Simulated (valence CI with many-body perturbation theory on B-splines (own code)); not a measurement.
# Energy levels of Mc102+

Level of theory: valence CI with perturbative core correlation (CI+MBPT): three valence electrons over a frozen Dirac-Fock core [Ne], a basis of 11 s, 11 p, 9 d, 7 f, 5 g, 2 h, 1 i functions for each j, with the one-electron correlation potential Σ1 (screened to all orders), the two-electron term Σ2, the three-electron term Σ3, Breit, model QED; selected single and double excitations, second order for the rest (own B-spline code, finite nucleus).

The last digits are not significant, and no measured levels were compared; by estimate large intervals hold to a few tenths of a per cent, small ones and those within an open d or f shell to about a per cent. The start configuration was taken from a lighter ion of the sequence.

Levels 46 to 75 of 75, with energies above the lowest level, (3s^2 3p1/2) J=1/2. "Leading %" is the weight of the configuration and term that name the level; weights of strongly mixed levels are sums over their largest components and can fall short. In the jj column 3d3/2^4 stands for four electrons in 3d with j = 3/2. Lifetimes count E1, E2, E3, M1 and M2 decay at the calculated energies, and are blank where another channel may lead or the interval is too uncertain; long ones can be off by a factor of two.

```
No.  Configuration  Term    J  E (eV)  Leading %      g  Lifetime                 Leading jj
 46       3s.3p.3d   4D°  7/2  8376.0         52  1.265    116 fs     3s 3p3/2 3d5/2 (100 %)
 47       3s.3p.3d   2D°  3/2  8387.0         45  1.109   35.2 fs      3s 3p3/2 3d5/2 (99 %)
 48       3s.3p.3d   2F°  7/2  8413.0         70  1.168   3.84 fs     3s 3p3/2 3d5/2 (100 %)
 49         3p.3d2   4G°  5/2  8415.1         49  0.726   19.7 fs      3p1/2 3d3/2^2 (100 %)
 50       3s.3p.3d   2P°  1/2  8425.7         82  0.752    124 fs      3s 3p3/2 3d5/2 (99 %)
 51       3s.3p.3d   2P°  3/2  8444.7         71  1.275   3.88 fs     3s 3p3/2 3d5/2 (100 %)
 52       3s.3p.3d   2D°  5/2  8447.9         60  1.101   4.09 fs      3s 3p3/2 3d5/2 (99 %)
 53         3p.3d2   2P°  1/2  8499.9         51  0.608   6.05 fs      3p1/2 3d3/2^2 (100 %)
 54         3p.3d2   2D°  3/2  8504.7         43  0.784   3.07 fs      3p1/2 3d3/2^2 (100 %)
 55         3p2.3d    4D  7/2  8686.0         49  1.275   6.53 fs   3p1/2 3p3/2 3d5/2 (94 %)
 56         3p2.3d    2G  9/2  8691.7         56  1.143   15.4 fs   3p1/2 3p3/2 3d5/2 (84 %)
 57         3p2.3d    2P  3/2  8705.6         51  1.294   8.08 fs   3p1/2 3p3/2 3d5/2 (92 %)
 58         3p2.3d    2D  5/2  8708.9         47  1.091   12.0 fs   3p1/2 3p3/2 3d5/2 (84 %)
 59         3p2.3d    2F  7/2  8724.4         37  1.142   13.3 fs   3p1/2 3p3/2 3d5/2 (61 %)
 60         3p2.3d    4P  5/2  8733.8         46  1.257   6.13 fs   3p1/2 3p3/2 3d5/2 (93 %)
 61         3p2.3d    2P  1/2  8749.3         40  1.233   21.0 fs   3p1/2 3p3/2 3d5/2 (77 %)
 62         3s.3d2    4F  5/2  8758.6         58  1.112   5.44 fs      3s 3d3/2 3d5/2 (97 %)
 63         3p2.3d    2D  3/2  8759.1         52  0.933   7.24 fs   3p1/2 3p3/2 3d5/2 (87 %)
 64         3s.3d2    4F  7/2  8769.3         47  1.091   4.51 fs      3s 3d3/2 3d5/2 (72 %)
 65         3s.3d2    4P  3/2  8771.7         81  1.491   5.71 fs     3s 3d3/2 3d5/2 (100 %)
 66         3s.3d2    2G  9/2  8794.0         64  1.131   3.48 fs      3s 3d3/2 3d5/2 (84 %)
 67         3s.3d2    2G  7/2  8807.7         55  0.979   3.72 fs      3s 3d3/2 3d5/2 (83 %)
 68         3s.3d2    2F  5/2  8807.7         43  1.107   3.17 fs      3s 3d3/2 3d5/2 (80 %)
 69         3s.3d2    2P  3/2  8823.4         41  1.084   3.14 fs      3s 3d3/2 3d5/2 (79 %)
 70         3s.3d2    2P  1/2  8837.7         51  1.264   2.98 fs      3s 3d3/2 3d5/2 (77 %)
 71         3p.3d2   4G°  7/2  9054.6         52  0.982    219 fs  3p1/2 3d3/2 3d5/2 (100 %)
 72         3p.3d2   2D°  5/2  9060.1         24  1.028   95.8 fs  3p1/2 3d3/2 3d5/2 (100 %)
 73         3p.3d2   4D°  3/2  9071.9         41  1.120    148 fs  3p1/2 3d3/2 3d5/2 (100 %)
 74         3p.3d2   2H°  9/2  9077.7         57  0.974    265 fs  3p1/2 3d3/2 3d5/2 (100 %)
 75         3p.3d2   4P°  1/2  9079.0         50  1.755    225 fs  3p1/2 3d3/2 3d5/2 (100 %)
```

Cost: the run behind this took 91 s of wall time on one thread of Arm Neoverse V2. The host was shared, so the time is rough.
